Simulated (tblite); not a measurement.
A tight-binding relaxation on `BC[Se][C@@H]1CCC=C1C`.

Computed with GFN2-xTB geometry optimisation, gas phase (tblite 0.8.0). Start geometry: from a force field or distance geometry. The command runs a driver script over a list of jobs; the input below is this job's line of settings and its coordinates in Å.

Command:
```bash
OMP_NUM_THREADS=1 python probes_run.py task.json out
```

Input:
```
{"job": {"kind": "relax", "xc": "GFN2-xTB", "basis": "xTB"}, "charge": 0, "multiplicity": 1}
B      3.849600    -1.216400    -0.376800
C      2.569200    -0.281300    -0.603900
Se     0.978500    -1.255300    -0.053900
C     -0.197500     0.279200    -0.463400
C     -0.176200     1.308100     0.685500
C     -1.566400     1.263800     1.326000
C     -2.351000     0.361400     0.453500
C     -1.610500    -0.172600    -0.500300
C     -2.162200    -1.126100    -1.528900
H      4.523500    -1.506600    -1.287400
H      4.104400    -1.608700     0.704100
H      2.683700     0.629600     0.019100
H      2.496700    -0.007800    -1.656400
H      0.088100     0.734800    -1.428100
H      0.006000     2.330400     0.257100
H      0.611600     1.096400     1.442700
H     -2.024200     2.277000     1.359500
H     -1.505900     0.835600     2.354400
H     -3.407900     0.151600     0.605900
H     -2.982000    -0.628300    -2.087200
H     -1.376200    -1.416100    -2.241200
H     -2.561500    -2.029400    -1.027400
```

Output:
```
step      E/eV     max force
  0    -706.96793    1.675
  1    -707.08063    0.938
  2    -707.12656    0.609
  3    -707.14469    0.480
  4    -707.15795    0.241
  5    -707.16926    0.266
  6    -707.17768    0.191
  7    -707.18331    0.133
  8    -707.18657    0.127
  9    -707.18921    0.125
... (132 lines left out)
142    -707.27648    0.018
143    -707.27654    0.022
144    -707.27660    0.024
145    -707.27667    0.021
146    -707.27673    0.016
147    -707.27678    0.017
148    -707.27683    0.016
149    -707.27688    0.017
150    -707.27692    0.014
151    -707.27694    0.009
```

«max force» is the largest atomic force in eV/Å.

Question: From which step on does the largest force stay under 0.1 eV/Å, and how much energy is left to gain from there?

Answer: From step 118 (0.067 eV/Å), 6.7 meV above the end.

Main results: energy lowered by 7.1 kcal/mol over 151 steps; largest atomic force 0.009 eV/Å at the end.

Question: Give the final coordinates.

Answer: 0.446 Å rms from the input after alignment:
```
atom  x, y, z in Å
B1     3.8144   -1.2005   -0.2669
C2     2.6620   -0.2288   -0.6709
Se3    0.9995   -1.1841   -0.1058
C4    -0.2689    0.3500   -0.5128
C5    -0.2580    1.4211    0.5771
C6    -1.4646    1.0892    1.4664
C7    -2.3169    0.2356    0.5787
C8    -1.6703   -0.1690   -0.5094
C9    -2.1628   -1.0439   -1.6078
H10    4.1817   -2.0153   -1.0204
H11    4.2673   -1.1492    0.8095
H12    2.6357    0.7194   -0.1334
H13    2.5384   -0.0498   -1.7395
H14    0.0651    0.7088   -1.4894
H15   -0.3961    2.3999    0.1128
H16    0.6752    1.4430    1.1392
H17   -1.9858    1.9843    1.8087
H18   -1.1615    0.5207    2.3504
H19   -3.3329   -0.0097    0.8355
H20   -2.1432   -0.5085   -2.5571
H21   -1.5113   -1.9145   -1.7014
H22   -3.1774   -1.3793   -1.4109
```

Question: How long does this job take on one thread of an Arm Neoverse N1 (shared host)?

Answer: About 2.3 s.
Labels such as C1 count atoms from 1, the log's own numbers from 0.
